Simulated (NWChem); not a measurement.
```tsv
	SMILES	formula	geometry optimised at
A	[F][Ga]([F])[Br]	GaBrF2	PBE0/def2-SVP
B	[OH][AlH][OH]	AlH3O2	PBE0/def2-SVP
C	[Ge]=[Se]	GeSe, singlet	PBE0-D3(BJ)/def2-TZVP
D	[Cl][Al]([Cl])[GeH3]	AlGeH3Cl2	PBE0/def2-SVP
```

Q: Rank by dipole moment, lowest first, as NWChem gives it at B3LYP/STO-3G. Flexible species stand in one conformer each, which need not be the lowest.

A: A (0.82 D), B (1.15 D), C (1.47 D), D (2.70 D)
